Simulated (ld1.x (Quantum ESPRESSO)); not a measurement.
Pseudopotential generation for Ra: PAW, LDA (PZ), fully relativistic.

```
Element                 : radium
Generator               : ld1.x (Quantum ESPRESSO) 7.5
Type                    : PAW
Functional              : LDA (PZ)
Relativity              : fully relativistic
Frozen core             : [Xe] 4f14 5d10 6s2
Valence charge          : 8
Reference configuration : 6p6 6d0 7s1 7p1
Partial waves           : 7s (bound): rcut 3.20, rcutus 3.60 bohr; 7s channel at 1.2 Ry: rcut 3.20, rcutus 3.60 bohr; 6p (bound): rcut 3.95, rcutus 4.20 bohr; 7p (bound): rcut 3.95, rcutus 4.20 bohr; 6d (bound, empty): rcut 3.40, rcutus 4.65 bohr; 6d channel at 3.4 Ry: rcut 3.40, rcutus 4.65 bohr
Local potential         : all-electron potential smoothed inside 3.10 bohr (lloc = -1)
Core correction         : Bessel-smoothed model core inside 2.60 bohr
Augmentation charge     : PSQ, inside the norm-conserving radii
```

Open shells are filled in proportion to 2j + 1 (rel_dist='average').

All-electron outer shells of the reference configuration (LDA (PZ), scalar-relativistic, ld1.x):

```json
{"shell": "5d", "level (eV)": "-70.66", "outermost node (bohr)": "0.46", "outermost maximum (bohr)": "0.88"}
{"shell": "6s", "level (eV)": "-36.57", "outermost node (bohr)": "0.86", "outermost maximum (bohr)": "1.51"}
{"shell": "6p", "level (eV)": "-18.04", "outermost node (bohr)": "0.98", "outermost maximum (bohr)": "1.84"}
{"shell": "7s", "level (eV)": "-4.20", "outermost node (bohr)": "1.99", "outermost maximum (bohr)": "3.95"}
{"shell": "6d", "level (eV)": "-2.36", "outermost node (bohr)": "1.22", "outermost maximum (bohr)": "2.92"}
{"shell": "7p", "level (eV)": "-1.66", "outermost node (bohr)": "2.54", "outermost maximum (bohr)": "5.60"}
```

(1) Is a potential produced?

Results:

(1) No. ld1.x (Quantum ESPRESSO) 7.5 stopped with "new_paw_hamiltonian: negative rho": the pseudo-density turned negative during the self-consistent test, most likely because a state had been found with a wrong node count and its wave set to zero before. Before that it printed "Warning: n=1, l=0 expected 0 nodes, found 1".

Time and hardware: the calculation behind this lasted 1.7 s of wall time on one thread (processor not recorded).
